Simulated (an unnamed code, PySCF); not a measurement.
This unnamed-code input computes a SVWN5/def2-TZVPD energy:

Unnamed-code input:
```yaml
crystal:
  periodic: [false, false, false]
  atoms:
    - {symbol: C, position_ang: [1.57040445, -0.04344652, -0.03036290]}
    - {symbol: C, position_ang: [0.10254150, 0.01244007, 0.02963912]}
    - {symbol: C, position_ang: [-0.99963939, 0.60743053, 0.41802307]}
    - {symbol: C, position_ang: [-1.14161655, -0.63894360, -0.32741303]}
    - {symbol: H, position_ang: [1.92022337, -0.98806657, 0.39556240]}
    - {symbol: H, position_ang: [1.90552433, -0.02517291, -1.07068165]}
    - {symbol: H, position_ang: [2.03366708, 0.78345207, 0.50775717]}
    - {symbol: H, position_ang: [-1.47187100, 1.42186046, 0.93870261]}
    - {symbol: H, position_ang: [-1.57768374, -0.81695595, -1.31065798]}
basis:
  gaussian:
    orbitals: def2-TZVPD
hamiltonian:
  xc: {name: SVWN5}
magnetization: {spin_polarized: true, initial_magnetization: 1}
output: {forces: true}
```

### Question
Write an input for the same energy in PySCF and say what it gives.

### Answer

```python
from pyscf import gto, scf, dft

mol = gto.M(
    atom='''
    C     1.57040445   -0.04344652   -0.03036290
    C     0.10254150    0.01244007    0.02963912
    C    -0.99963939    0.60743053    0.41802307
    C    -1.14161655   -0.63894360   -0.32741303
    H     1.92022337   -0.98806657    0.39556240
    H     1.90552433   -0.02517291   -1.07068165
    H     2.03366708    0.78345207    0.50775717
    H    -1.47187100    1.42186046    0.93870261
    H    -1.57768374   -0.81695595   -1.31065798
    ''',
    basis='def2-tzvpd',
    charge=0,
    spin=1,
    verbose=4,
)

mf = dft.UKS(mol, xc='svwn').density_fit(auxbasis='def2-universal-jkfit')
mf.grids.level = 3
mf.conv_tol = 1e-9
mf.max_cycle = 100
mf.max_memory = 1500
mf.kernel()
if not mf.converged:
    mf = mf.newton()
    mf.kernel(mf.make_rdm1())
for _ in range(2):
    mo, _, stable, _ = mf.stability(return_status=True)
    if stable:
        break
    mf.kernel(mf.make_rdm1(mo, mf.mo_occ))
mf.analyze()
```
It gives -153.87516 Eh, and the unnamed code -153.87508 Eh, a difference of 0.08 mEh, from the treatment of integrals and grids.

It need not be the lowest isomer of its formula.
